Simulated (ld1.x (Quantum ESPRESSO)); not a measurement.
# LDA (PZ) RRKJ dataset for Pa (Z = 91), scalar-relativistic all-electron reference.

- Element: Pa
- Generator: ld1.x (Quantum ESPRESSO) 7.5
- Type: norm-conserving RRKJ (Kleinman–Bylander form)
- Functional: LDA (PZ)
- Relativity: scalar-relativistic
- Frozen core: [Rn]
- Valence charge: 5
- Reference configuration: 5f2 6d1 7s1 7p0 (charge +1)
- Partial waves: 7s (bound): rc 3.50 bohr; 7p (bound, empty): rc 4.10 bohr; 6d (bound): rc 3.65 bohr; 5f (bound): rc 1.70 bohr
- Local potential: all-electron potential smoothed inside 1.55 bohr (lloc = -1)
- Core correction: a·sin(br)/r model core inside 1.15 bohr

All-electron outer shells of the reference configuration (LDA (PZ), scalar-relativistic, ld1.x):

```tsv
shell	level (eV)	outermost node (bohr)	outermost maximum (bohr)
6s	-51.93	0.80	1.39
6p	-28.54	0.91	1.65
7s	-9.40	1.79	3.37
5f	-8.47	0.45	1.11
6d	-8.03	1.10	2.43
7p	-5.44	2.23	4.49
```

Q: Is a potential produced?

A: No. ld1.x (Quantum ESPRESSO) 7.5 stopped with "compute_chi: n is too large": the Bessel-function wave could not be built (negative determinant in compute_phi), and the routine for χ then failed on it.

Run time: the calculation behind this lasted 0.23 s of wall time on one thread (processor not recorded).
